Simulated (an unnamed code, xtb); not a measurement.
## C3H6ClGeN: 5 structures ranked

5 gas-phase structures of C3H6ClGeN, from a drawn sample of its isomers (lower ones may exist). Each was relaxed with GFN2-xTB; where two conformers were screened, the lower at r2SCAN-D4/def2-SVP is listed:

A. `[H]/N=C\[C](=C)[GeH2][Cl]`, a singlet
B. `C=N/C(Cl)=[CH]\[GeH3]`, a singlet
C. `CC#[C][Ge@H]([NH2])[Cl]`, a singlet
D. `[H]/N=C\C=[CH]\[GeH2][Cl]`, a singlet
E. `[H]/N=C/[C](=C)[GeH2][Cl]`, a singlet

Task: Estimate their order in r2SCAN-D4/def2-SVP energy at these geometries, lowest first.

Result: Calculated order at r2SCAN-D4/def2-SVP: C (0.0), E (9.6), A (15.2), D (16.5), B (141.4) kJ/mol. Less than 1 kcal/mol parts A and D, so the order within that pair means little.

Energies above the lowest of each column, in kJ/mol; the last columns are at PBE-D3(BJ)/def2-SVP geometries and were run for some of them only (a dash: not run or not comparable):

```
structure  GFN2-xTB  HF/STO-3G  r2SCAN-D4/def2-SVP  PBE-D3(BJ)/def2-SVP  CCSD(T)/def2-SVP + ΔMP2/def2-TZVPP
        C       0.0        0.0                 0.0                  8.5                                 0.0
        E      10.9       91.9                 9.6                  0.0                                24.5
        A      27.9       98.8                15.2                    –                                   –
        D      29.2       84.8                16.5                  4.8                                32.0
        B     104.8      226.4               141.4                    –                                   –
```

CCSD(T)/def2-SVP + ΔMP2/def2-TZVPP puts C lowest of those it was run on; PBE-D3(BJ)/def2-SVP picks E. Flexible structures stand in one conformer each, not always the lowest. Frequencies (GFN2-xTB) were run for C, D, E alone. The ΔMP2 step shifts differences by up to 24.3 kJ/mol, which makes them less sure. ΔMP2 is the change of the MP2 energy from the smaller to the larger basis.

Over these structures GFN2-xTB departs from r2SCAN-D4/def2-SVP by 13.8 kJ/mol on average once a common shift is removed. The r2SCAN-D4/def2-SVP energy: about 2 s on a shared host (unnamed code).

Hardware used for the timed runs behind this: 4 threads of Arm Neoverse V1. The machines were shared, and the unnamed code was a development build.
